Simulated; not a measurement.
Task: Spin polarisation of the 5d5 shell in Re+. Start: [Xe] 4f14 5d(up 2.5, down 2.5) 6s(up 0.5, down 0.5); electrons of 5d are moved from spin down to spin up, other shells keep equal spins. All-electron calculation, scalar-relativistic Kohn-Sham, BLYP, spin-polarised, spherical densities, point nucleus. Program: a radial shooting solver on a logarithmic mesh with Libxc functionals. Estimate the energy gained and the exchange splitting at a moment of 5 Bohr magnetons.

Result: At moment 5 the spin-polarisation energy is -3.463 eV and the 5d exchange splitting 2.671 eV, that is 0.534 eV per Bohr magneton; E = -I m^2/4 would give I = 0.554 eV.

Cost: of two timed runs behind this, the shorter took 0.31 s of wall time and the longer 0.32 s, on one thread (processor not recorded).
